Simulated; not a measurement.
All-electron atom: Fm35+ in [Kr] 4d10 4f14 5s2 5p3.

Calculated with a radial shooting solver on a logarithmic mesh with Libxc functionals: scalar-relativistic Kohn-Sham, LB94 model potential, spin-polarised, spherical densities, finite nucleus; open shells are filled with parallel spins first (spin-orbit coupling, left out, can overturn this in heavy ions); Fermi nuclear charge, rms radius 5.89 fm (estimated from 0.836 A^(1/3) + 0.57 fm).

Energy parts (hartree):
part                   energy
kinetic            41890.5347
electron-nucleus  -85193.8745
Hartree             9690.2465
(The LB94 potential has no energy functional, so no total or exchange-correlation energy is given.)

Orbitals (lengths in bohr, moments of r in powers of bohr):
orbital  occ.  eigenvalue (hartree)  <1/r>      <r^2>       <r^4>
1s up       1             -5297.203  143.9  0.0002043   1.232e-07
1s down     1             -5297.198  143.9  0.0002043   1.232e-07
2s up       1             -1058.534  34.00   0.003015  0.00001610
2s down     1             -1058.503  34.00   0.003015  0.00001610
2p up       3             -859.3498  26.97   0.002832  0.00001610
2p down     3             -859.3089  26.97   0.002832  0.00001610
3s up       1             -304.8607  12.43    0.01931   0.0005632
3s down     1             -304.8272  12.43    0.01931   0.0005633
3p up       3             -250.5667  10.49    0.02144   0.0007182
3p down     3             -250.5354  10.49    0.02144   0.0007183
3d up       5             -209.4896  9.632    0.01797   0.0005595
3d down     5             -209.4641  9.632    0.01797   0.0005595
4s up       1             -110.2014  5.483    0.08666     0.01066
4s down     1             -110.1712  5.480    0.08677     0.01069
4p up       3             -92.38249  4.721     0.1028     0.01521
4p down     3             -92.37039  4.716     0.1030     0.01526
4d down     5             -76.63209  4.278     0.1098     0.01808
4d up       5             -76.63136  4.283     0.1095     0.01801
4f up       7             -60.87533  3.974     0.1001     0.01669
4f down     7             -60.87364  3.970     0.1003     0.01676
5s down     1             -53.23433  2.764     0.3084      0.1287
5s up       1             -53.20232  2.751     0.3102      0.1301
5p up       3             -46.58133  2.431     0.3710      0.1866
5p down     0             -46.56058  2.445     0.3685      0.1844

The highest occupied level is 5p up at -1267.5 eV. The density falls to 0.001 e/bohr^3 at r = 1.28 bohr. Spin moment in Bohr magnetons: 3. The spin density at the nucleus is -113.5 e/bohr^3 (1s -61.0, 2s 64.4, 3s 30.6, 4s 56.8, 5s -204.3). Summed over all electrons, <r^2> = 5.392 bohr^2, which gives a Langevin (diamagnetic) susceptibility term of -4.27 x 10^-6 cm^3/mol. For comparison, the ionisation energy in NIST's Atomic Spectra Database is 1230 eV (theoretical). In exact Kohn-Sham theory the highest level is minus the ionisation energy, but local and semilocal functionals leave it too shallow, through self-interaction and a potential that decays too fast; potentials with the right tail come closer. The electron density at the nucleus is 1.371e+07 e/bohr^3 (large components only).

Timing: the run behind this took 0.25 s of wall time on one thread (processor not recorded).
